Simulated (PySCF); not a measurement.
C5H5, charge +1, singlet, at a GFN2-xTB geometry (a state made from the parent by changing its charge), with bond 7-3 at 2.4 times its length; CASSCF(8,6)/STO-3G (PySCF).

Input for PySCF:
```python
from pyscf import gto, scf, mcscf
import numpy

mol = gto.M(
    atom='''
C    -0.530561   -0.864514    0.142714
C     0.608507   -1.179088   -0.350457
C     1.060068    0.256732   -0.268053
C     0.081572    1.121809    0.089576
C    -1.199824    0.374266    0.357423
H     1.185327   -2.034337   -0.630896
H     3.560109    0.761380   -0.708700
H     0.182962    2.181508    0.246966
H    -2.003164    0.578114   -0.356395
H    -1.585451    0.552482    1.364764
''',
    basis='sto-3g',
    charge=1,
    spin=0,
    verbose=4,
)

mf = scf.RHF(mol)
mf.kernel()
mc = mcscf.CASSCF(mf, 6, 8)
mc.fix_spin_(ss=0.0)
mc.kernel()
occ = numpy.linalg.eigvalsh(mc.fcisolver.make_rdm1(mc.ci, mc.ncas, mc.nelecas))[::-1]
ss = mc.fcisolver.spin_square(mc.ci, mc.ncas, mc.nelecas)[0]
print('natural occupations', occ.round(4), ' <S^2>', round(ss, 4))
```

The log (banner, timings and long lists left out):

```
PySCF version 2.14.0

[INPUT] verbose = 4
[INPUT] num. atoms = 10
[INPUT] num. electrons = 34
[INPUT] charge = 1
[INPUT] spin (= nelec alpha-beta = 2S) = 0
[INPUT] symmetry False subgroup None
[INPUT] Mole.unit = angstrom
[INPUT] Symbol           X                Y                Z      unit          X                Y                Z       unit  Magmom
[...]
nuclear repulsion = 146.988877507147
number of shells = 20
number of NR pGTOs = 90
number of NR cGTOs = 30
basis = sto-3g
ecp = {}

******** <class 'pyscf.scf.hf.RHF'> ********
method = RHF
initial guess = minao
damping factor = 0
level_shift factor = 0
DIIS = <class 'pyscf.scf.diis.CDIIS'>
diis_start_cycle = 1
diis_space = 8
diis_damp = 0
SCF conv_tol = 1e-09
SCF conv_tol_grad = None
SCF max_cycles = 50
direct_scf = True
direct_scf_tol = 1e-13
Set gradient conv threshold to 3.16228e-05
Initial guess from minao.
init E= -190.998129277753
[...]
cycle= 1 E= -189.083165503941  delta_E= 1.91  |g|= 0.44  |ddm|= 4.22
[...]
cycle= 2 E= -189.150352819986  delta_E= -0.0672  |g|= 0.249  |ddm|= 1.25
[...]
cycle= 3 E= -189.186519855543  delta_E= -0.0362  |g|= 0.0802  |ddm|= 0.66
[...]
cycle= 4 E= -189.190272618185  delta_E= -0.00375  |g|= 0.0288  |ddm|= 0.155
[...]
cycle= 5 E= -189.191041926813  delta_E= -0.000769  |g|= 0.0176  |ddm|= 0.0755
[...]
cycle= 6 E= -189.191292851223  delta_E= -0.000251  |g|= 0.00982  |ddm|= 0.0376
[...]
cycle= 7 E= -189.191511849802  delta_E= -0.000219  |g|= 0.00283  |ddm|= 0.0647
[...]
cycle= 8 E= -189.191526522255  delta_E= -1.47e-05  |g|= 0.00135  |ddm|= 0.0142
[...]
cycle= 9 E= -189.191530000362  delta_E= -3.48e-06  |g|= 0.000691  |ddm|= 0.00667
[...]
cycle= 10 E= -189.191531136583  delta_E= -1.14e-06  |g|= 0.0004  |ddm|= 0.00364
[...]
cycle= 11 E= -189.191531634793  delta_E= -4.98e-07  |g|= 0.000209  |ddm|= 0.00287
[...]
cycle= 12 E= -189.191531783736  delta_E= -1.49e-07  |g|= 7.59e-05  |ddm|= 0.00198
[...]
cycle= 13 E= -189.191531798776  delta_E= -1.5e-08  |g|= 2.88e-05  |ddm|= 0.000599
[...]
cycle= 14 E= -189.191531800481  delta_E= -1.71e-09  |g|= 1.16e-05  |ddm|= 0.000183
[...]
cycle= 15 E= -189.19153180069  delta_E= -2.09e-10  |g|= 5.37e-06  |ddm|= 5.57e-05
[...]
Extra cycle  E= -189.191531800719  delta_E= -2.87e-11  |g|= 3.56e-06  |ddm|= 1.39e-05
converged SCF energy = -189.191531800719

******** <class 'pyscf.mcscf.mc1step.CASSCF'> ********
CAS (4e+4e, 6o), ncore = 13, nvir = 11
max_cycle_macro = 50
max_cycle_micro = 4
conv_tol = 1e-07
conv_tol_grad = None
[...]
CASCI E = -189.331177653750  S^2 = 0.0000000
[...]
macro iter  20 ( 17 JK    4 micro), CASSCF E = -189.375651680740  dE =  6.85111127e-05  S^2 = 0.0000000
               |grad[o]|=0.000594  |grad[c]|=0.00642  |ddm|=0.0114  |maxRot[o]|=0.114
macro iter  21 ( 21 JK    4 micro), CASSCF E = -189.375669985114  dE = -1.83043742e-05  S^2 = 0.0000000
               |grad[o]|=0.00134  |grad[c]|=0.000522  |ddm|=0.000463  |maxRot[o]|=0.0447
macro iter  22 (  7 JK    2 micro), CASSCF E = -189.375698336144  dE = -2.83510297e-05  S^2 = 0.0000000
               |grad[o]|=0.000937  |grad[c]|=0.000568  |ddm|=0.00128  |maxRot[o]|=0.0383
macro iter  23 (  7 JK    2 micro), CASSCF E = -189.375719006379  dE = -2.06702352e-05  S^2 = 0.0000000
               |grad[o]|=0.000551  |grad[c]|=0.00141  |ddm|=0.00136  |maxRot[o]|=0.0517
macro iter  24 (  7 JK    2 micro), CASSCF E = -189.375725510958  dE = -6.50457866e-06  S^2 = 0.0000000
               |grad[o]|=0.000286  |grad[c]|=0.00101  |ddm|=0.000946  |maxRot[o]|=0.0339
macro iter  25 ( 12 JK    3 micro), CASSCF E = -189.375715682431  dE =  9.82852708e-06  S^2 = 0.0000000
               |grad[o]|=0.000402  |grad[c]|=0.0105  |ddm|=0.00384  |maxRot[o]|=0.0858
macro iter  26 ( 17 JK    4 micro), CASSCF E = -189.375718179763  dE = -2.49733196e-06  S^2 = 0.0000000
               |grad[o]|=0.000926  |grad[c]|=0.00139  |ddm|=0.000828  |maxRot[o]|=0.023
macro iter  27 (  7 JK    2 micro), CASSCF E = -189.375727327868  dE = -9.14810568e-06  S^2 = 0.0000000
               |grad[o]|=0.000482  |grad[c]|=0.00117  |ddm|=0.000216  |maxRot[o]|=0.0369
macro iter  28 (  7 JK    2 micro), CASSCF E = -189.375730107217  dE = -2.77934842e-06  S^2 = 0.0000000
               |grad[o]|=0.000255  |grad[c]|=0.000951  |ddm|=0.000286  |maxRot[o]|=0.0267
macro iter  29 (  6 JK    1 micro), CASSCF E = -189.375730460901  dE = -3.53683703e-07  S^2 = 0.0000000
               |grad[o]|=0.000152  |grad[c]|=0.000174  |ddm|=4.21e-05  |maxRot[o]|=0.00897
macro iter  30 (  7 JK    1 micro), CASSCF E = -189.375730527800  dE = -6.68989060e-08  S^2 = 0.0000000
               |grad[o]|=0.000106  |grad[c]|=6.95e-05  |ddm|=2.88e-05  |maxRot[o]|=0.0031
1-step CASSCF converged in  30 macro (407 JK  88 micro) steps
CASSCF canonicalization
Density matrix diagonal elements [1.99020602 1.93315889 1.97080373 1.32475211 0.61430019 0.16677906]
CASSCF energy = -189.375730527800
CASCI E = -189.375730527800  E(CI) = -14.9014699297279  S^2 = 0.0000000
natural occupations [1.9993 1.9987 1.907  1.3393 0.6608 0.0948]  <S^2> 0.0
```
